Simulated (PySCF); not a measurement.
C3H11AlO, charge +1, doublet, at a GFN2-xTB geometry (such geometries of metal compounds can be far from the true shape) (a state made from the parent by changing its charge; the spin is typed, not shown lowest).

Here is a job for PySCF.
```python
from pyscf import gto, scf, cc

mol = gto.Mole()
mol.atom = '''
    Al    0.084874   -0.076429   -0.144976
    C     1.255506    1.370158   -0.922044
    H     2.021902    0.895901   -1.535556
    H     1.755572    1.936976   -0.132615
    H     0.688668    2.055884   -1.554439
    C     1.114733   -1.182491    1.228067
    H     1.666842   -0.530193    1.903266
    H     1.813369   -1.805342    0.674801
    H     0.431984   -1.816355    1.792010
    C    -1.271339   -1.183568   -1.141452
    H    -1.913376   -0.569446   -1.776053
    H    -1.893280   -1.759983   -0.451611
    H    -0.737219   -1.887160   -1.780789
    O    -1.084384    0.983126    0.911846
    H    -1.987276    0.741407    1.162067
    H    -0.868877    1.842283    1.301419
'''
mol.basis = 'sto-3g'
mol.charge = 1
mol.spin = 1
mol.verbose = 4
mol.build()

mf = scf.UHF(mol)
mf.kernel()

mycc = cc.CCSD(mf)
mycc.diis_space = 10
mycc.kernel()
et = mycc.ccsd_t()
print('E(CCSD(T)) = %.10f' % (mycc.e_tot + et))
```

What does this run give for the nuclear repulsion energy, coupled-cluster correlation energy (without the perturbative part), number of basis functions, SCF-reference HOMO energy, total energy, SCF-reference Mulliken (on the basis functions themselves) charges in atom order?


The nuclear repulsion energy comes out as 236.2361 Eh and the coupled-cluster correlation energy (without the perturbative part) is -0.3072 Eh. The number of basis functions is 40 and the SCF-reference HOMO energy comes out as -12.78 eV. The total energy is -431.6397 Eh. The SCF-reference Mulliken (on the basis functions themselves) charges in atom order comes out as Al1 1.06, C2 -0.39, H3 0.06, H4 0.05, H5 0.07, C6 -0.27, H7 0.13, H8 0.14, H9 0.13, C10 -0.39, H11 0.07, H12 0.05, H13 0.06, O14 -0.39, H15 0.31, H16 0.31.

These values belong to the state on which the SCF converged, which isn't shown to be the lowest.
